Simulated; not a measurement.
Reaction (redistribution): `[F][AlH][CH2][SiH3]` + `C=C[Si](O)(O)O` → `[OH][Al]([F])[CH2][SiH3]` + `C=C[SiH](O)O`

Calculated with an electronic-structure code (gas phase, PBE0-D4/def2-TZVP geometries, no zero-point term in ΔE). CCSD(T)/CBS adds triple-zeta CCSD(T) − MP2 to the extrapolated MP2 energy (def2 sets, frozen cores). Functionals use def2-TZVPP. B3LYP here is the variant with VWN-RPA as its local correlation; programs differ in this. Each species was taken in one conformer, which may not be the lowest.

```
             level  ΔE (kJ/mol)  difference from CCSD(T)/CBS
            PBE-D4        -26.1                         -0.5
         r2SCAN-D4        -24.9                          0.7
           PBE0-D4        -22.9                          2.7
          B3LYP-D4        -25.5                          0.1
           ωB97X-V        -23.3                          2.3
           ωB97M-V        -22.5                          3.1
            B2PLYP        -28.4                         -2.8
               PBE        -28.0                         -2.4
            r2SCAN        -25.3                          0.3
              PBE0        -24.4                          1.2
             B3LYP        -28.5                         -2.9
     HF/def2-TZVPP        -19.0                          6.6
    MP2/def2-TZVPP        -28.7                         -3.1
SCS-MP2/def2-TZVPP        -28.2                         -2.6
   CCSD/def2-TZVPP        -24.9                          0.7
CCSD(T)/def2-TZVPP        -25.5                          0.1
     HF/def2-QZVPP        -18.8                          6.8
    MP2/def2-QZVPP        -28.7                         -3.1
SCS-MP2/def2-QZVPP        -28.3                         -2.7
      HF/CBS(def2)        -18.8                          6.8
     MP2/CBS(def2)        -28.9                         -3.3
    CCSD/CBS(def2)        -25.1                          0.5
       CCSD(T)/CBS        -25.6                            0
```

Largest T1 diagnostic among the species: 0.012.

From PBE to PBE0 (25 % exact exchange), in def2-TZVPP and without D4, ΔE moves by +3.6 kJ/mol. In def2-TZVPP, CCSD(T) changes the Hartree–Fock value by −6.4 kJ/mol (the triples alone add −0.5 kJ/mol) and MP2 changes it by −9.7 kJ/mol.

CCSD(T)/CBS has its own doubt, a few kJ/mol and more with outer-core shells, so smaller differences from it don't rank the levels.

Wall times of runs on species here (10 to 12 atoms): PBE-D4/def2-TZVPP single point (4 runs), 2.1 to 3.6 s each; r2SCAN-D4/def2-TZVPP single point (4 runs), 4.1 to 7 s each; wB97X-V/def2-TZVPP single point (4 runs), 6.5 to 12 s each; wB97M-V/def2-TZVPP single point (4 runs), 9.5 to 17 s each; PBE0-D4/def2-TZVP relaxation (4 runs), 28 to 64 s each; PBE0-D4/def2-TZVP vibrational analysis (3 runs), 2.1 to 3.7 min each. They ran on 2 to 4 threads of Arm Neoverse V1 or Arm Neoverse V2. The hosts were shared with other jobs. The program was a development build.
